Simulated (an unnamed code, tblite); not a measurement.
(arene)W(CO)3: gap (eV) at several levels, gas phase, relaxed structures; the unnamed code, xTB through tblite. Core potentials for W in the def2 sets, no spin–orbit coupling. Singlets are spin-restricted. Names give formal oxidation states. The structures are stationary points that may keep the symmetry of their start.

```csv
species,state,geometry,GFN2-xTB,PBE-D4/def2-SVP,PBE-D4/def2-TZVP,r2SCAN-D4/def2-TZVP,PBE0-D4/def2-SVP,PBE0-D4/def2-TZVP
W(C6H5Cl)(CO)3 (C9H5ClO3W),singlet,r2SCAN-D4/def2-SVP,2.25,2.80,2.78,3.00,4.41,4.38
W(C6H5NMe2)(CO)3 (C11H11NO3W),singlet,PBE-D4/def2-SVP,2.22,2.60,2.59,2.80,4.21,4.18
```

Q: Estimate the rows for W(C6H5CF3)(CO)3 (C10H5F3O3W) (singlet, PBE-D4/def2-SVP geometry).

A: 
```tsv
species	state	geometry	GFN2-xTB	PBE-D4/def2-SVP	PBE-D4/def2-TZVP	r2SCAN-D4/def2-TZVP	PBE0-D4/def2-SVP	PBE0-D4/def2-TZVP
W(C6H5CF3)(CO)3 (C10H5F3O3W)	singlet	PBE-D4/def2-SVP	2.06	2.70	2.66	2.89	4.28	4.25
```

Over the 3 species that have every level, the mean is 2.18 at GFN2-xTB, 2.70 at PBE-D4/def2-SVP, 2.67 at PBE-D4/def2-TZVP, 2.89 at r2SCAN-D4/def2-TZVP, 4.30 at PBE0-D4/def2-SVP, 4.27 at PBE0-D4/def2-TZVP. Orbital gaps grow with the share of exact exchange and aren't one observable across functionals.

The unnamed code was a development build.
